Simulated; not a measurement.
Isolated molecules relaxed with PBE0-D4/def2-TZVP; ΔE leaves out vibrations. CCSD(T)/CBS adds triple-zeta CCSD(T) − MP2 to the extrapolated MP2 energy (def2 sets, frozen cores). DFT in def2-TZVPP. B3LYP here is the variant with VWN-RPA as its local correlation; programs differ in this. For Se outer-core shells are correlated without core-valence functions, which leaves a few kJ/mol of doubt a bond. Scalar relativity is left out up to krypton. Each species was taken in one conformer, which may not be the lowest.

Reaction (ligand exchange at the Si–N bond): `BN(C)[SiH2]S` + `C[SeH]` → `C[Se][SiH2]S` + `BNC`

`BN(C)[SiH2]S`:

```xyz
13

B    -0.410   -1.483    0.525
N    -0.257   -0.113    0.304
C    -0.717    0.872    1.279
Si    0.530    0.615   -1.082
S     1.014   -0.720   -2.655
H    -0.943   -1.848    1.536
H    -0.009   -2.266   -0.284
H    -1.149    0.361    2.139
H     0.110    1.499    1.631
H    -1.477    1.531    0.847
H     1.740    1.319   -0.586
H    -0.397    1.603   -1.690
H     1.966   -1.370   -1.964
```

`C[SeH]`:

Cartesian coordinates in Å:
```
C 0.246 -0.158 0.461
Se -0.264 1.116 -0.923
H -0.635 -0.546 0.967
H 0.852 0.401 1.173
H 0.839 -0.965 0.039
H -1.038 0.153 -1.717
```

`C[Se][SiH2]S`:

```xyz
10

C     1.204   -0.229    1.307
Se    0.668   -1.418   -0.152
Si   -1.185   -0.280   -0.769
S    -0.799    1.759   -1.282
H     1.253    0.796    0.945
H     2.191   -0.557    1.626
H     0.502   -0.312    2.134
H    -2.170   -0.162    0.336
H    -1.752   -1.053   -1.901
H     0.089    1.457   -2.245
```

`BNC`:

```xyz
9

B     0.375    1.267   -0.487
N     0.473   -0.085   -0.213
C    -0.504   -0.906    0.464
H    -0.609    1.859   -0.143
H     1.277    1.806   -1.060
H     1.299   -0.586   -0.500
H    -1.359   -0.288    0.737
H    -0.858   -1.720   -0.176
H    -0.094   -1.347    1.378
```

```tsv
level	ΔE (kJ/mol)	difference from CCSD(T)/CBS
PBE-D4	-44.2	-10.5
B3LYP-D4	-34.5	-0.8
B2PLYP	-33.2	0.5
r2SCAN	-38.4	-4.7
PBE0	-42.7	-9.0
B3LYP	-36.1	-2.4
CCSD(T)/def2-TZVPP	-28.0	5.7
MP2/def2-QZVPP	-34.1	-0.4
HF/CBS(def2)	-26.8	6.9
CCSD/CBS(def2)	-33.0	0.7
CCSD(T)/CBS	-33.7	0
```

Largest T1 diagnostic among the species: 0.012.

CCSD(T)/CBS has its own doubt, a few kJ/mol and more with outer-core shells, so smaller differences from it don't rank the levels.

Wall-clock times of runs on species here (6 to 13 atoms): PBE-D4/def2-TZVPP single point (4 runs), 0.9 to 3.6 s each; PBE0-D4/def2-TZVPP single point (4 runs), 0.85 to 4.4 s each; B3LYP-D4/def2-TZVPP single point (4 runs), 1.1 to 7.5 s each; PBE0-D4/def2-TZVP relaxation (4 runs), 4.7 to 47 s each; PBE0-D4/def2-TZVP vibrational analysis (2 runs), 28 to 43 s each; CCSD(T)/def2-TZVPP single point (4 runs), 10 s to 4.6 min each. They ran on 2 to 4 threads of Arm Neoverse V1 or Arm Neoverse V2 (where recorded). Some hosts were shared with other jobs. The program was a development build.
